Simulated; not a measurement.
The lawrencium ion Lr+, configuration [Rn] 5f14 7s2. All-electron calculation, scalar-relativistic Kohn-Sham, BLYP, spin-unpolarised, spherical densities, point nucleus. Program: a radial shooting solver on a logarithmic mesh with Libxc functionals.

Normalised radial functions P(r) = r R(r), r in bohr:

```
   r/bohr * 5d, o 6s, + 6p (the largest magnitude, 1.38, reaches the edge; | marks zero, & curves that meet)
0.0005732                             &o
0.0007831                             & o
 0.001078                             & o
 0.001473                             & o
 0.002029                             &  o
 0.002772                             &  o
 0.003787                             *+ o
 0.005215                             *+ o
 0.007124                             *+o
 0.009811                             *o+
   0.0134                            o|* +
  0.01846                          o  | *+
  0.02522                         o   |  *+
  0.03473                         o   |  + *
  0.04744                            o|+       *
  0.06533                          +  |  o       *
  0.08925                        +    |     o   *
   0.1229                          +  | o*
   0.1679                    *  o     |  +
   0.2294             *       o       |      +
   0.3159                      *      |+ o
   0.4316                     +       |           o*
   0.5944                      +      |  o                       *
    0.812              o              |     +                *
    1.118       o                     |          *     +
    1.528              o              |  *              +
    2.104                        o    *          +
    2.874                            o*   +
    3.958                             &+
    5.407                             &
    7.446                             &
    10.17                             &
```

5d: eigenvalue -165.71 eV, 2 radial nodes at r = 0.134, 0.357 bohr, <r> = 0.702 bohr, 90 % of the charge inside 1.02 bohr. 6s: eigenvalue -78.870 eV, 5 radial nodes at r = 0.0123, 0.0522, 0.135, 0.294, 0.624 bohr, <r> = 1.17 bohr, 90 % of the charge inside 1.66 bohr. 6p: eigenvalue -37.542 eV, 4 radial nodes at r = 0.0510, 0.145, 0.327, 0.721 bohr, <r> = 1.50 bohr, 90 % of the charge inside 2.18 bohr.

Cost: the run behind this took 0.26 s on one thread (processor not recorded).
